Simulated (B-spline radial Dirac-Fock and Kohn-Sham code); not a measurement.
## Diagram lines of Es

System: atomic einsteinium, [Rn] 5f10 6d1 7s2 (an excited configuration).

Calculated with a B-spline atomic structure program, using relaxed Dirac-Fock hole states (ΔSCF) with Breit and QED corrections and a finite nucleus. A line energy is the difference of two single-hole energies; the list is a selection of electric-dipole transitions between resolved j subshells. Correlation and solid-state effects are left out.

```
 line  energy (keV)  wavelength (Å)
 K-P3       138.374        0.089601
 K-P2       138.359        0.089610
 K-O3       138.124        0.089763
 K-O2       138.035        0.089821
 K-N3       137.052        0.090465
 K-N2       136.698        0.090699
 K-M3       133.123        0.093135
 K-M2       131.825        0.094052
 K-L3       118.009         0.10506
 K-L2       112.528         0.11018
L1-P3        26.774         0.46307
L1-P2        26.759         0.46333
L1-O3        26.524         0.46745
L1-O2        26.435         0.46902
L2-Q1        25.869         0.47928
L2-P1        25.805         0.48047
L2-O4        25.717         0.48210
L1-N3        25.452         0.48713
L2-O1        25.425         0.48765
L1-N2        25.098         0.49399
L2-N4        24.831         0.49932
L2-N1        23.975         0.51714
L1-M3        21.522         0.57607
L2-M4        21.245         0.58360
L3-Q1        20.388         0.60814
L3-P1        20.323         0.61007
L3-O5        20.249         0.61229
L3-O4        20.236         0.61269
L1-M2        20.225         0.61302
L3-O1        19.944         0.62167
```
